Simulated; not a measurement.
Start from `N=C(O)S` and change one atom or group to get `N=C(O)[O][InH2]`.

PBE0-D4/def2-TZVP geometries, multiplicity 1. Each molecule was computed in one conformer, which needn't be the lowest.

Elements past krypton have def2 core potentials.

```
                                          property  `N=C(O)S`
                 LUMO energy (PBE/def2-TZVPP) / eV      -1.08
             HOMO–LUMO gap (B3LYP/def2-TZVPP) / eV       6.90
             LUMO energy (ωB97M-V/def2-TZVPP) / eV       1.74
size of the dipole moment (ωB97M-V/def2-TZVPP) / D       1.13
              HOMO–LUMO gap (PBE0/def2-TZVPP) / eV       7.43
               LUMO energy (B3LYP/def2-TZVPP) / eV      -0.42
```

Q: Give the same properties after the change, and the shifts. (Estimate.)

A: The calculation gave: 
```tsv
property	`N=C(O)[O][InH2]`	shift
LUMO energy (PBE/def2-TZVPP) / eV	-2.91	-1.83
HOMO–LUMO gap (B3LYP/def2-TZVPP) / eV	4.38	-2.52
LUMO energy (ωB97M-V/def2-TZVPP) / eV	-0.70	-2.44
size of the dipole moment (ωB97M-V/def2-TZVPP) / D	3.99	2.86
HOMO–LUMO gap (PBE0/def2-TZVPP) / eV	4.90	-2.53
LUMO energy (B3LYP/def2-TZVPP) / eV	-2.50	-2.08
```

With PBE0 the HOMO rises by 0.47 eV and the LUMO falls by 2.07 eV, so the gap narrows by about 2.54 eV. PBE moves the HOMO by 0.54 eV and ωB97M-V by 0.34 eV. Dipoles are sizes alone; their direction can turn.

B3LYP here is the variant with VWN-RPA as its local correlation; programs differ in this.

Positive LUMOs are unbound, so they and the gaps depend on the basis.

Wall-clock times of runs on species here (7 to 9 atoms): PBE0-D4/def2-TZVPP single point (2 runs), 2.5 to 3.7 s each on 2 threads; PBE0-D4/def2-TZVP vibrational analysis (2 runs), 88 s to 1.8 min each on 2 threads, plus one NVIDIA H100 GPU for one of the runs. They ran on AMD EPYC 7R13 or AMD EPYC 7R43. The hosts and some GPUs were shared, and the program was a development build.
